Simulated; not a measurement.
Consider the isomerisation: `C=CC[SiH2]F` → `C=C([SiH3])CF`.

Program: an electronic-structure code. Geometries: PBE0-D4/def2-TZVP. ΔE: electronic, gas phase. CCSD(T)/CBS adds triple-zeta CCSD(T) − MP2 to the extrapolated MP2 energy (def2 sets, frozen cores). DFT in def2-TZVPP. Each species was taken in one conformer, which may not be the lowest.

CCSD(T)/CBS gives +221.3 kJ/mol.

Task: Another level gave +202.9 kJ/mol. Which?
A. MP2/def2-TZVPP
B. ωB97X-V/def2-TZVPP
C. PBE-D4/def2-TZVPP
D. B2PLYP/def2-TZVPP

Result: C. PBE-D4 202.9, ωB97X-V 209.6, B2PLYP 218.2, MP2/def2-TZVPP 227.6 kJ/mol.

Largest T1 diagnostic among the species: 0.012.

From PBE to PBE0 (25 % exact exchange), in def2-TZVPP and without D4, ΔE moves by +6.0 kJ/mol.

CCSD(T)/CBS has its own doubt, a few kJ/mol and more with outer-core shells, so smaller differences from it don't rank the levels.

Wall-clock times of runs on species here: CCSD(T)/def2-TZVPP single point (2 runs), 2.2 s to 3.1 min each. They ran on 2 to 4 threads of AMD EPYC 7R13 or Arm Neoverse V1, plus one NVIDIA H100 GPU for one of the runs. Shared hosts and GPUs; development build.
